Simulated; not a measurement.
```yaml
crystal:
  periodic: [false, false, false]
  atoms:
    - {symbol: Cu, position_ang: [-0.331090, -0.756193, -0.197117]}
    - {symbol: N, position_ang: [1.469670, 0.050595, -0.414999]}
    - {symbol: C, position_ang: [2.940723, 0.279727, -0.720856]}
    - {symbol: C, position_ang: [0.722717, 1.379817, -0.166186]}
    - {symbol: C, position_ang: [1.419055, 2.761357, -0.195027]}
    - {symbol: N, position_ang: [-0.557738, 0.951881, 0.082855]}
    - {symbol: C, position_ang: [-1.503160, 2.031318, 0.319203]}
    - {symbol: H, position_ang: [3.160372, 1.075621, -1.688766]}
    - {symbol: H, position_ang: [3.132511, -0.873600, -0.893984]}
    - {symbol: H, position_ang: [3.440308, 0.549737, 0.185615]}
    - {symbol: H, position_ang: [1.823026, 2.958127, -1.100602]}
    - {symbol: H, position_ang: [2.233726, 2.657376, 0.497988]}
    - {symbol: H, position_ang: [0.752336, 3.457077, 0.251542]}
    - {symbol: H, position_ang: [-2.574618, 1.538684, 0.441553]}
    - {symbol: H, position_ang: [-1.519676, 2.725814, -0.483199]}
    - {symbol: H, position_ang: [-1.474845, 2.571714, 1.275071]}
    - {symbol: C, position_ang: [-0.221732, -2.971166, -0.440051]}
    - {symbol: C, position_ang: [-1.497803, -2.304103, -0.184090]}
    - {symbol: C, position_ang: [-2.183993, -2.336569, 1.150861]}
    - {symbol: H, position_ang: [0.223106, -3.382461, 0.331980]}
    - {symbol: H, position_ang: [-0.055194, -3.068089, -1.424993]}
    - {symbol: H, position_ang: [-2.224432, -2.209245, -1.006703]}
    - {symbol: H, position_ang: [-2.698143, -1.515119, 1.465810]}
    - {symbol: H, position_ang: [-2.841099, -3.058204, 1.433385]}
    - {symbol: H, position_ang: [-1.549627, -2.585484, 1.977132]}
basis:
  gaussian: {orbitals: cc-pVDZ, final_grid: {core_spheres: 5, valence_spheres: 4, degree: 11}}
hamiltonian: {xc: {name: BHLYP}}
scf: {omitted_lower_state_checks: [starts]}
```

```sh
$ dft run in.yaml --threads 2 --pin off --events-out ev --progress --plain --max-ram 22528MiB --backend cuda --devices 0, --max-vram 18GiB
```

It prints (some lines left out):

```
Functional definition: BHLYP
3408 factors; their error is unknown
mean field evaluation 1: about -55100.5568 eV, gradient 8.0e1 eV
mean field evaluation 2: about -55055.4990 eV, gradient 2.4e2 eV
mean field evaluation 4: about -55112.5072 eV, gradient 1.2e1 eV
mean field evaluation 8: about -55112.7123 eV, gradient 1.4e-1 eV
mean field evaluation 16: about -55113.1217 eV, gradient 9.2e-3 eV
mean field -55113.12170305 eV, -2025.3698655713 hartree, gradient 4.4e-5 eV, S^2 0.000000; 0 other end points of the search recorded, 0 dependent functions left out
reference -55113.12179868 eV, -2025.3698690859 hartree; 50, 50 occupied and 194, 194 virtual orbitals, 3408 factors
Total energy: -55113.12179868 eV, -2025.3698690859 hartree
Checks for a lower state left out: starts
```

It took 4 s on 2 threads of AMD EPYC 7R13 on a shared host and a share (18 GiB) of an NVIDIA H100 80GB HBM3, peak host memory 0.95 GiB.

The restricted singlet is unstable towards broken spin symmetry in Hartree–Fock (as tested in another run); at RKS BHLYP/cc-pVDZ this wasn't settled.
